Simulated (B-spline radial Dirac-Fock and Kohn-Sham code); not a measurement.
## Auger decay of the M5 hole in Md⁺

System: mendelevium as Md⁺, configuration [Rn] 5f13 7s1.

Input file task.json (cfg lists n, l and occupation; rrms is the nuclear radius in fm):

```json
{"items": [{
  "Z": 101,
  "q": 1,
  "cfg": [[1, 0, 2], [2, 0, 2], [2, 1, 6], [3, 0, 2], [3, 1, 6], [3, 2, 10], [4, 0, 2], [4, 1, 6], [4, 2, 10], [4, 3, 14], [5, 0, 2], [5, 1, 6], [5, 2, 10], [5, 3, 13], [6, 0, 2], [6, 1, 6], [7, 0, 1]],
  "A": 258,
  "rrms": 5.8921,
  "do": ["binding", "quiet", "decay"],
  "holes": ["K", "L1", "L2", "L3", "M1", "M2", "M3", "M4", "M5", "N1", "N2", "N3", "N4", "N5", "N6", "N7"]
}]}
```

Launch: `python xray_run.py task.json out`

The computed values come from a B-spline atomic structure program: independent-particle rates on relativistic LDA orbitals of the hole state (multipoles up to L = 3, Coulomb Auger matrix elements, transition energies from Dirac-Fock). Kinetic energies are configuration averages from the vacuum level; the two-hole energies are estimated from single-hole states.

```
transition  kinetic energy (eV)  width (meV)  share (%)
   M5-N1N5               1500.8          134        3.0
   M5-N2N5               1702.7          134        3.0
   M5-N1N7                    –         82.5        1.8
   M5-N3N5               2106.4          186        4.1
   M5-N2N7                    –         58.1        1.3
   M5-N4N5               2420.7          272        6.0
   M5-N5N5               2492.2          295        6.6
   M5-N4N7                    –          169        3.8
   M5-N5N6                    –          264        5.9
   M5-N5N7                    –          430        9.6
   M5-N5O2               3154.5         33.3        0.7
   M5-N5O3               3258.8         46.9        1.0
   M5-N4O5               3332.1         37.4        0.8
   M5-N6N7                    –          778       17.3
   M5-N7N7                    –          528       11.8
   M5-N5O4               3386.6         56.4        1.3
   M5-N5O5               3402.8          102        2.3
   M5-N5O7               3547.9         43.8        1.0
   M5-N6O5                    –         34.1        0.8
   M5-N7O4                    –         32.0        0.7
   M5-N7O5                    –         68.8        1.5
   M5-N6O7                    –         61.2        1.4
   M5-N7O6                    –         77.3        1.7
   M5-N7O7                    –         94.1        2.1
```

A dash stands for an energy that rests on an unreliable hole state.

The listed channels hold 89 % of the non-radiative rate. Summed by principal shells, of 4.50 eV in all: MNN 77.6 %, MNO 20.3 %, MOO 1.4 %, MNP 0.6 %.
